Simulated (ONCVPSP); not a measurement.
## Building the ONCV potential for neodymium (Nd) (LDA (Perdew-Zunger), scalar-relativistic).

ONCVPSP 4.0.1 was run on this input:

```
# ATOM AND REFERENCE CONFIGURATION
# atsym  z   nc   nv     iexc    psfile
  Nd 60.00    9    4        3      upf
#
#   n    l    f
    1    0    2.00
    2    0    2.00
    2    1    6.00
    3    0    2.00
    3    1    6.00
    3    2   10.00
    4    0    2.00
    4    1    6.00
    4    2   10.00
    4    3    4.00
    5    0    2.00
    5    1    6.00
    6    0    2.00
#
# PSEUDOPOTENTIAL AND OPTIMIZATION
# lmax
    3
#
#   l,   rc,      ep,       ncon, nbas, qcut
    0    2.25    0.00    3    7    5.40
    1    1.80    0.00    4    7    5.40
    2    2.00    0.26    3    6    5.40
    3    1.10    0.00    4    9   14.20
#
# LOCAL POTENTIAL
# lloc, lpopt,  rc(5),   dvloc0
    4    5    1.10   -1.00
#
# VANDERBILT-KLEINMAN-BYLANDER PROJECTORs
# l, nproj, debl
    0    2    3.80
    1    2    1.50
    2    1    0.90
    3    2    1.00
#
# MODEL CORE CHARGE
# icmod, fcfact, rcfact
    0    0.00    0.00
#
# LOG DERIVATIVE ANALYSIS
# epsh1, epsh2, depsh
   -3.00    5.00    0.02
#
# OUTPUT GRID
# rlmax, drl
    6.00    0.01
#
# TEST CONFIGURATIONS
# ncnf
    4
# nvcnf
#   n    l    f
    4
    4    3    4.00
    5    0    2.00
    5    1    6.00
    6    0    1.00
#
    4
    4    3    4.00
    5    0    2.00
    5    1    6.00
    6    0    0.00
#
    4
    4    3    3.00
    5    0    2.00
    5    1    6.00
    6    0    0.00
#
    5
    4    3    4.00
    5    0    2.00
    5    1    6.00
    6    0    1.00
    5    2    1.00
#
```

Command:

```bash
oncvpsp.x < Nd.dat > Nd.out
```

Output (shortened: citation, most of the input echo, consistency checks and plot data are left out):

```
[... start of the log left out ...]
    Total energies and differences
      AE_ref= -9.61709969D+03  AE_tst= -9.61687899D+03  dif=  2.21D-01
      PS_ref= -5.67554948D+01  PS_tst= -5.65350621D+01  dif=  2.20D-01
      PSP excitation error=  2.63D-04

Test configuration 2

   n   l     f        eae           eps        diff
   1   0  2.0000-1593.94645582
   2   0  2.0000 -258.24804963
   2   1  6.0000 -231.01718146
   3   0  2.0000  -56.37788357
   3   1  6.0000  -47.78965510
   3   2 10.0000  -35.84630832
   4   0  2.0000  -11.57423194
   4   1  6.0000   -8.75973725
   4   2 10.0000   -4.75869157
   4   3  4.0000   -0.54601208   -0.54693814   -9.26D-04
   5   0  2.0000   -1.97145854   -1.97099552    4.63D-04
   5   1  6.0000   -1.29179102   -1.29175030    4.07D-05

    Total energies and differences
      AE_ref= -9.61709969D+03  AE_tst= -9.61647511D+03  dif=  6.25D-01
      PS_ref= -5.67554948D+01  PS_tst= -5.61311431D+01  dif=  6.24D-01
      PSP excitation error=  2.19D-04

Test configuration 3

psatom: WARNING lschvkbb convergence error n,l,iter=   4   3   3
ea(ii),et,emin,emax -7.116987E-02 -7.828685E-02 -7.828685E-02 -7.828685E-02
run_config: WARNING for fully non-local PS atom, stg. 1
 WARNING no output for configuration 4

Test configuration 4

sratom123: lschfb convergence ERROR n,l,iter=   4   3   4
```

The run stopped because the all-electron bound-state solver failed for one shell.

The run took about 3.4 s on one core of a shared server CPU.
